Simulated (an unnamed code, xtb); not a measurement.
# Isomers of C5H4F2Se in order of energy

6 gas-phase structures of C5H4F2Se, from a drawn sample of its isomers (lower ones may exist). Each was relaxed with GFN2-xTB:

A. `FC1=CC[Se]C=C1F`, a singlet
B. `Cc1cc(F)[se]c1F`, a singlet
C. `FC(F)c1cc[se]c1`, a singlet
D. `C=C1[Se]C=CC1(F)F`, a singlet
E. `FC(F)c1ccc[se]1`, a singlet
F. `FCc1cc[se]c1F`, a singlet

Question: Estimate their order in r2SCAN-D4/def2-SVP//GFN2-xTB energy at these geometries, lowest first.

Answer: Calculated order at r2SCAN-D4/def2-SVP//GFN2-xTB: C (0.0), E (1.7), F (13.9), B (14.2), D (17.5), A (22.3) kcal/mol. Less than 1 kcal/mol parts F and B, so the order within that pair means little.

Energies above the lowest of each column, in kcal/mol; the last columns are at r2SCAN-D4/def2-SVP geometries and were run for some of them only (a dash: not run or not comparable):

```csv
structure,GFN2-xTB,HF/STO-3G,r2SCAN-D4/def2-SVP//GFN2-xTB,r2SCAN-D4/def2-SVP,CCSD(T)/def2-SVP + ΔMP2/def2-TZVPP
C,0.0,5.7,0.0,0.0,0.0
E,1.1,7.5,1.7,0.4,1.1
F,2.6,7.8,13.9,13.8,14.6
B,0.3,0.0,14.2,14.3,–
D,15.6,17.8,17.5,17.6,–
A,14.9,17.1,22.3,–,–
```

CCSD(T)/def2-SVP + ΔMP2/def2-TZVPP puts C lowest of those it was run on; HF/STO-3G picks B. Flexible structures stand in one conformer each, not always the lowest. Frequencies (GFN2-xTB) were run for C, E, F alone. ΔMP2 is the change of the MP2 energy from the smaller to the larger basis.

Over these structures GFN2-xTB departs from r2SCAN-D4/def2-SVP//GFN2-xTB by 5.0 kcal/mol on average once a common shift is removed. The r2SCAN-D4/def2-SVP//GFN2-xTB energy: about 2 s on a shared host (unnamed code, xtb 6.7.1).

Hardware used for the timed runs behind this: 4 threads of Arm Neoverse V2. The machines were shared, and the unnamed code was a development build.
